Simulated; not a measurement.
```yaml
crystal:
  periodic: [true, true, true]
  atoms:
    - {symbol: C, position_ang: [-0.138896, 1.437138, -0.481119]}
    - {symbol: O, position_ang: [0.323712, 0.231065, -1.042929]}
    - {symbol: Ga, position_ang: [0.338568, -1.301459, -0.156876]}
    - {symbol: O, position_ang: [-0.293966, -1.141501, 1.506020]}
    - {symbol: H, position_ang: [0.667879, 2.178260, -0.484709]}
    - {symbol: H, position_ang: [-0.494188, 1.322603, 0.548859]}
    - {symbol: H, position_ang: [-0.962515, 1.831807, -1.086043]}
    - {symbol: H, position_ang: [0.858280, -2.601175, -0.813537]}
    - {symbol: H, position_ang: [-0.298864, -1.956727, 2.010334]}
basis:
  gaussian: {orbitals: def2-TZVP}
hamiltonian: {xc: {name: HSE06}, pseudopotentials: {relativity: none}}
scf: {lower_state_search: full}
output: {forces: true}
```

```sh
$ dft run in.yaml --threads 2 --pin off --events-out ev --progress --plain --max-ram 32768MiB --backend cpu
```

Q: How does the program answer? (Estimate.)

A: the program gave: The input was rejected before any iteration.
```
Error: YAML parse error: error: line 2 column 3: crystal: missing field `lattice` (a structure is typed as `lattice` and `atoms`, a molecule's as `atoms` in Å alone, or read from a run's directory, `checkpoint`)
 --> <input>:2:3
1 | crystal:
2 |   periodic: [true, true, true]
3 |   atoms:
4 |     - {symbol: C, position_ang: [-0.138896, 1.437138, -0.481119]}
```

HSE06 is defined as in plane-wave codes.
